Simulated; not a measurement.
Q: These are the eigenvalues of the occupied orbitals of an atom or ion with whole-number occupations (eV). Method: scalar-relativistic Kohn-Sham, LDA (Slater exchange, Perdew-Zunger correlation), spin-polarised, spherical densities, finite nucleus; Fermi nuclear charge, rms radius of each element as measured or else 0.836 A^(1/3) + 0.57 fm; computed with a radial shooting solver on a logarithmic mesh with Libxc functionals.

1s up: -144175.7
1s down: -144167.4
2s up: -31879.25
2s down: -31868.43
2p up: -26755.56
2p down: -26744.28
3s up: -11701.89
3s down: -11684.42
3p up: -10273.52
3p down: -10256.12
3d up: -9248.807
3d down: -9231.398
4s up: -5914.450

Which element is it, and in what charge state? The configuration may be excited. Open shells, if any, are filled with parallel spins first.

A: Z = 99, einsteinium, charge +72: Es72+ in [Ne] 3s2 3p5 3d9 4s1. The list shows which subshells hold electrons but not how many an open one holds; the 1s level, -5298.4 hartree, gives Z - s = 102.9 by -(Z - s)^2/2, which with screening and relativity narrows Z to a few neighbours, and the depths of the outer levels then fix element, charge and occupations together.

Time and hardware: the calculation behind this took 0.18 s (wall time) on one thread (processor not recorded).
